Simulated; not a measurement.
Someone meant to run HF/STO-3G on C₄H₁₂O₄Si, triplet, at the geometry of the source list (a higher spin typed on purpose: for a closed-shell molecule this is an excited state).

Input for the program:
Input:
```yaml
crystal:
  periodic: [false, false, false]
  atoms:
    - {symbol: C, position_ang: [0.20530000, -2.14030000, -1.65950000]}
    - {symbol: O, position_ang: [-0.13920000, -0.80120000, -1.40670000]}
    - {symbol: Si, position_ang: [-0.00000000, -0.00000000, -0.00000000]}
    - {symbol: O, position_ang: [-0.55880000, 1.50200000, -0.26790000]}
    - {symbol: C, position_ang: [-1.81970000, 1.86160000, -0.77450000]}
    - {symbol: O, position_ang: [-0.81520000, -0.86670000, 1.10650000]}
    - {symbol: C, position_ang: [-0.96380000, -0.57460000, 2.47340000]}
    - {symbol: O, position_ang: [1.51320000, 0.16590000, 0.56810000]}
    - {symbol: C, position_ang: [2.57820000, 0.85330000, -0.03940000]}
    - {symbol: H, position_ang: [-0.46970000, -2.81170000, -1.12730000]}
    - {symbol: H, position_ang: [0.51244000, -2.20201000, -1.56392000]}
    - {symbol: H, position_ang: [0.11580000, -2.30260000, -2.73410000]}
    - {symbol: H, position_ang: [-1.90830000, 2.94520000, -0.68950000]}
    - {symbol: H, position_ang: [-2.61910000, 1.38200000, -0.20640000]}
    - {symbol: H, position_ang: [-1.90580000, 1.56530000, -1.82070000]}
    - {symbol: H, position_ang: [-0.00850000, -0.68020000, 2.98910000]}
    - {symbol: H, position_ang: [-1.32990000, 0.44390000, 2.61660000]}
    - {symbol: H, position_ang: [-1.68400000, -1.28430000, 2.88200000]}
    - {symbol: H, position_ang: [2.72000000, 0.52010000, -1.06930000]}
    - {symbol: H, position_ang: [2.38410000, 1.92660000, -0.04100000]}
    - {symbol: H, position_ang: [3.47650000, 0.64170000, 0.54170000]}
basis:
  gaussian:
    orbitals: STO-3G
hamiltonian:
  xc: hf
magnetization: {spin_polarized: true, initial_magnetization: 2}
```

The log (banner, timings and long lists left out):

```
Functional definition: HF
846 factors; integrals over basis functions are off by at most 4.4e-5 eV
mean field evaluation 1: about -19972.2346 eV, gradient 2.6e1 eV
mean field evaluation 2: about -19972.7830 eV, gradient 2.6e1 eV
mean field evaluation 4: about -19978.8775 eV, gradient 5.1e0 eV
mean field evaluation 8: about -19981.1119 eV, gradient 1.8e0 eV
mean field evaluation 16: about -19981.3166 eV, gradient 2.7e-4 eV
mean field evaluation 32: about -19980.8682 eV, gradient 1.1e0 eV
mean field evaluation 64: about -19981.0897 eV, gradient 6.0e-1 eV
mean field evaluation 96: about -19981.8306 eV, gradient 2.1e0 eV
mean field evaluation 128: about -19976.3644 eV, gradient 7.8e0 eV
mean field evaluation 160: about -19981.7011 eV, gradient 1.1e0 eV
mean field evaluation 192: about -19977.1777 eV, gradient 1.0e1 eV
mean field evaluation 224: about -19974.8837 eV, gradient 1.4e1 eV
mean field -19982.18249165 eV, -734.3316621582 hartree, gradient 8.5e-6 eV, S^2 2.007324; 2 other end points of the search recorded, 0 dependent functions left out
reference -19982.18249165 eV, -734.3316621582 hartree; 42, 40 occupied and 19, 21 virtual orbitals, 846 factors
Total energy: -19982.18249165 eV, -734.3316621582 hartree
```

Task: Diagnose this run.

Result: Two atoms were placed far too close. The run ends without an error, but with the wrong result: -734.33166 Eh against -737.34744 Eh for the correct input (3.02 Eh). Mend: move them back to a bonding distance.
```diff
-    - {symbol: H, position_ang: [0.51244000, -2.20201000, -1.56392000]}
+    - {symbol: H, position_ang: [1.22910000, -2.34600000, -1.34090000]}
```
